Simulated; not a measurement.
System: C$_{2}$H$_{9}$OSi$_{2}$ (charge 0, doublet). It need not be the lowest isomer of its formula. 
Coordinates optimised at B3LYP-D3(BJ)/def2-TZVP:
```
O
Si 1 1.6368
Si 1 1.6410 2 147.66
H 3 1.4843 1 109.22 2 60.78
H 3 1.4844 4 108.32 1 118.87
H 2 1.4865 1 109.72 3 -60.58
H 2 1.4866 6 107.36 1 -119.19
C 2 1.8335 6 110.54 7 -120.66
H 8 1.0841 2 122.64 6 -120.55
H 8 1.0848 9 114.95 2 -179.98
C 3 1.8620 4 110.52 5 121.22
H 11 1.0917 3 110.90 4 -179.74
H 11 1.0917 12 108.22 3 121.85
H 11 1.0927 12 108.10 13 116.85
```
Charge 0, spin multiplicity 2.

Basis-set convergence of Hartree-Fock and CCSD correlation energies (hartree) with the program. Valence correlation only, unless marked. UHF or UKS for open shells. Spin-orbit coupling is left out. Non-relativistic.

```
basis        functions       E(HF)  E(corr, CCSD)
-----------  ---------  ----------  -------------
cc-pV(D+d)Z        133  -733.78487       -0.71119
cc-pV(T+d)Z        294  -733.87365       -0.86460
cc-pV(Q+d)Z        563  -733.89323       -0.91396
```

Extrapolating the two largest sets (X = 3 and 4) as X^-3: E(corr) = (64·(-0.91396) - 27·(-0.86460))/37 = -0.9500 Eh, an estimate of the basis-set limit. The largest set recovers 96.2 % of it, the smallest 74.9 %.
